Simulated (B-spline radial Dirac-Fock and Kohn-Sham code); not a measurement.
## Compton profile of Pu⁴⁹⁺

System: Pu⁴⁹⁺ in the configuration [Kr] 4d9.

Model: the impulse approximation on Dirac-Fock orbitals of the configuration average with a finite nucleus. Program: an atomic code on a B-spline grid. pz is in atomic units of momentum; subshell profiles are per electron, for a selection of subshells; open shells are spread over both j values by their weights.

| pz | J total | J 2s1/2 | J 3d3/2 | J 4s1/2 | J 4d5/2 |
| --- | --- | --- | --- | --- | --- |
| 0 | 1.757 | 0.0258 | 0.0233 | 0.0994 | 0.0506 |
| 0.6 | 1.753 | 0.0258 | 0.0233 | 0.0974 | 0.0506 |
| 0.8 | 1.749 | 0.0258 | 0.0233 | 0.0959 | 0.0506 |
| 1 | 1.744 | 0.0257 | 0.0233 | 0.0940 | 0.0506 |
| 1.2 | 1.738 | 0.0257 | 0.0233 | 0.0916 | 0.0506 |
| 1.4 | 1.731 | 0.0257 | 0.0233 | 0.0890 | 0.0506 |
| 1.6 | 1.723 | 0.0256 | 0.0233 | 0.0860 | 0.0506 |
| 1.8 | 1.714 | 0.0256 | 0.0233 | 0.0828 | 0.0506 |
| 2 | 1.704 | 0.0255 | 0.0233 | 0.0793 | 0.0505 |
| 2.5 | 1.673 | 0.0254 | 0.0233 | 0.0700 | 0.0505 |
| 3 | 1.634 | 0.0252 | 0.0233 | 0.0601 | 0.0503 |
| 4 | 1.536 | 0.0247 | 0.0233 | 0.0415 | 0.0493 |
| 5 | 1.412 | 0.0241 | 0.0233 | 0.0271 | 0.0469 |
| 7 | 1.127 | 0.0225 | 0.0231 | 0.0140 | 0.0367 |
| 10 | 0.7578 | 0.0196 | 0.0220 | 0.0124 | 0.0167 |
| 15 | 0.4465 | 0.0140 | 0.0175 | 0.00515 | 0.00340 |
| 20 | 0.2900 | 0.00897 | 0.0115 | 0.00151 | 0.00287 |
| 30 | 0.1277 | 0.00287 | 0.00351 | 0.00107 | 0.00131 |
| 40 | 0.06257 | 0.000955 | 0.000951 | 0.000323 | 0.000359 |
| 60 | 0.02068 | 0.000611 | 8.62e-05 | 4.28e-05 | 2.81e-05 |
| 100 | 0.004952 | 0.000350 | 2.32e-06 | 2.85e-05 | < 1e-6 |

J(0) = 1.757. The 4d5/2 subshell gives the largest part, 16 %.

Mean momentum ⟨p⟩ by subshell (a.u.): 1s1/2 116, 2s1/2 41.2, 2p1/2 53.4, 2p3/2 42.4, 3s1/2 20.6, 3p1/2 24.5, 3p3/2 21.2, 3d3/2 25.4, 3d5/2 24.4, 4s1/2 12.1, 4p1/2 13.6, 4p3/2 12.4, 4d3/2 14.1, 4d5/2 13.7.

Values without a named source are computed, but for edge energies of neutral atoms, which are taken from tables.
